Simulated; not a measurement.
The cluster Y2O2. Total charge 0; singlet. Geometry relaxed at PBE0-D4/def2-TZVP.

```xyz
4

Y    -0.925    0.900    1.459
Y     1.374   -0.993   -0.960
O    -0.556   -0.586   -0.069
O     0.107    0.679   -0.430
```

In the def2 sets Y takes a core potential; there is no spin–orbit coupling. The structure holds one bond between oxygen atoms, so isomers without such links may lie far lower. The restricted singlet is unstable: a solution with broken spin symmetry lies lower. The relaxation made no stability test and no search for a lower SCF solution. The geometry of the singlet was relaxed on an unsound state (restricted singlet, unstable towards broken spin symmetry). The structure comes from a short search, and lower isomers may exist.

(1) Estimate the harmonic wavenumbers at RKS PBE0-D4/def2-TZVP (unscaled). Is this a minimum?

## Answers

(1) 49, 268, 318, 358, 517, 929 cm⁻¹. Yes, no mode is imaginary beyond noise. Zero-point energy 14.6 kJ/mol. Hardware: 4 threads of Intel Xeon on a shared host. Wall time 33 s.
